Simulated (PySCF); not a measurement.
Al(Me)(OH)2(PH3) (CH₈AlO₂P), SMILES P.[CH3][Al]([OH])[OH] (of its parts, which are bonded in the computed structure), neutral, multiplicity 1. Atoms are numbered in the order given.

```xyz
13

Al     0.0664     0.3028     0.6641
C      2.0067     0.3396     0.8705
H      2.4548    -0.6674     0.9351
H      2.3131     0.8825     1.7824
H      2.4844     0.8584     0.0211
O     -0.9892    -0.5908     1.6962
H     -0.6943    -1.1386     2.4275
O     -0.6901     1.6466    -0.1271
H     -1.6121     1.8541     0.0536
P     -0.2180    -0.8746    -1.6458
H      0.1217    -2.1498    -2.1836
H      0.3090    -0.0834    -2.6984
H     -1.5749    -0.8565    -2.0595
```

Coordinates come from a r2SCAN-D4/def2-SVP optimisation. The structure was generated by enumeration; whether it is a known compound was not checked. The values are those of a single conformer.

The numbers are results of C-PCM-M06-2X/def2-SVP in PySCF, not measurements.

The values are the electrostatic part of the solvation free energy, E(continuum) − E(gas) at the gas-phase geometry, in a cavity of scaled van der Waals radii (PySCF's table); cavitation and dispersion terms are not included. A continuum can't describe solvent molecules that bind to the metal. In vacuum the orbital gap is 9.89 eV. The dipole moment in vacuum is 2.98 D.

Q: Estimate the values in water (ε = 78.36), ethanol (ε = 24.85), diethylether (ε = 4.24). (The exact figures need the calculation; the answer reports its results.)

A: 
| solvent | ε | ΔG(elec) (kcal/mol) | dipole (D) | gap (eV) |
|---|---|---|---|---|
| water | 78.36 | -10.1 | 3.73 | 10.15 |
| ethanol | 24.85 | -9.8 | 3.70 | 10.15 |
| diethylether | 4.24 | -7.7 | 3.53 | 10.13 |
